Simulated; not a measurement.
Gas-phase electronic energies from the program, PBE0-D4/def2-TZVP geometries. CBS: MP2 limit from def2 TZ/QZ plus the TZ coupled-cluster correction, frozen cores. This one scheme is used for every species. For Br outer-core shells are correlated without core-valence functions, which leaves a few kJ/mol of doubt a bond. Scalar relativity is left out up to krypton. One conformer a species, not always the lowest.

Reaction (ligand exchange at the Si–C bond): `O[SiH2]C(F)Br` + `N[SiH](O)F` → `O[SiH2]N[SiH](O)F` + `FCBr`

| level | ΔE (eV) |
| --- | --- |
| CCSD/def2-TZVPP | -0.95 |
| MP2/def2-QZVPP | -0.93 |

(1) What does CCSD(T)/CBS give? (Best estimate.)

Largest T1 diagnostic among the species: 0.011.

## Answers

(1) Computed: -0.90 eV. The listed levels differ from it by -0.05, -0.03 eV.

From PBE to PBE0 (25 % exact exchange), in def2-TZVPP and without D4, ΔE moves by −0.06 eV. In def2-TZVPP, CCSD(T) changes the Hartree–Fock value by +0.12 eV (the triples alone add +0.02 eV) and MP2 changes it by +0.10 eV.

CCSD(T)/CBS has its own doubt, a few kJ/mol and more with outer-core shells, so smaller differences from it don't rank the levels.

Wall-clock times of runs on species here: PBE0-D4/def2-TZVP vibrational analysis (2 runs), 14 to 80 s each. They ran on 2 threads of AMD EPYC 7R13 (where recorded). Some shared hosts; development build.
